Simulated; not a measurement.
The gradient vanishes at this geometry of [SbH3F]−.

```xyz
5

Sb    -0.0304    -0.0529    -0.5093
H     -0.0764    -0.1325     1.2172
H      1.6846     0.5111    -0.2839
H     -0.3997     1.7144    -0.2840
F     -1.1780    -2.0403    -0.1401
```
Charge -1, spin multiplicity 1.

**Question.** Minimum or saddle, according to PBE-D3(BJ)/def2-TZVPD with def2 ECPs, restricted?

**Answer.** First-order saddle, 255i cm⁻¹. Modes (cm⁻¹): 255i, 242, 396, 685, 825, 847, 1525, 1532, 1836. The lowest imaginary mode moves mainly H4, H3. Stepping along it and relaxing lowers the energy by 7.37 kcal/mol: the bonds are kept, in a shape that is four-coordinate with largest angles of 162° and 96°, trans F/H (that point against this one: F–Sb 2.23 against 2.32 Å; H–Sb 1.73/1.87 against 1.73/1.82 Å; sorted bond angles differing by up to 52°), and the point group is then Cs (minimum). The finite-difference Hessian keeps the D3 coordination weights fixed.
